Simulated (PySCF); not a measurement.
Numbering as in the mapped SMILES `[NH2:1][SiH:2]1[CH:3]=[CH:4][CH:5]=[CH:6]1` (H(Xn): hydrogen on atom n).

Geometry: PBE0-D3(BJ)/def2-SVP; GIAO shifts from PySCF, gas phase, non-relativistic, averaged over equivalent atoms.

At PBE0/pcSseg-0 (72 basis functions, 5.5 s wall time on 1 thread of an Arm Neoverse V1, shared host):
```json
{"atoms": "N1", "δ (ppm)": "-6.5"}
{"atoms": "Si2", "δ (ppm)": "-18.2"}
{"atoms": "C4/C5", "δ (ppm)": "160.0"}
{"atoms": "C3/C6", "δ (ppm)": "139.5"}
{"atoms": "H(C4)/H(C5)", "δ (ppm)": "6.98"}
{"atoms": "H(C3)/H(C6)", "δ (ppm)": "6.16"}
{"atoms": "H(Si2)", "δ (ppm)": "5.65"}
{"atoms": "H(N1)", "δ (ppm)": "-0.48"}
```

Scale: ¹⁵N (266.02 ppm) against NH3; TMS for ²⁹Si (348.52 ppm) and ¹³C (193.52 ppm) and ¹H (32.83 ppm) (reference shieldings calculated alike).

Task: What do these become at LDA/pcSseg-1?

Result: 
```
      atoms  δ at LDA/pcSseg-1  change
         N1               13.5   +20.0
        Si2              -15.7    +2.5
      C4/C5              160.6    +0.6
      C3/C6              141.6    +2.1
H(C4)/H(C5)               7.06   +0.08
H(C3)/H(C6)               6.10   -0.06
     H(Si2)               5.42   -0.23
      H(N1)               0.11   +0.59
```

Shifts are taken against calculated references (same method and geometry level): ¹⁵N (σ = 271.91 ppm) against NH3; ²⁹Si (σ = 318.36 ppm) and ¹³C (σ = 180.72 ppm) and ¹H (σ = 30.83 ppm) against TMS.

The largest change is at N1 (nitrogen bonded to Si, 2 H). Cost: 144 basis functions, 16 s wall time on 1 thread of an Arm Neoverse V1, shared host.

Experimental scales use liquid or dissolved standards, which lie at an offset from isolated NH3 (liquid NH3: subtract about 20 ppm).
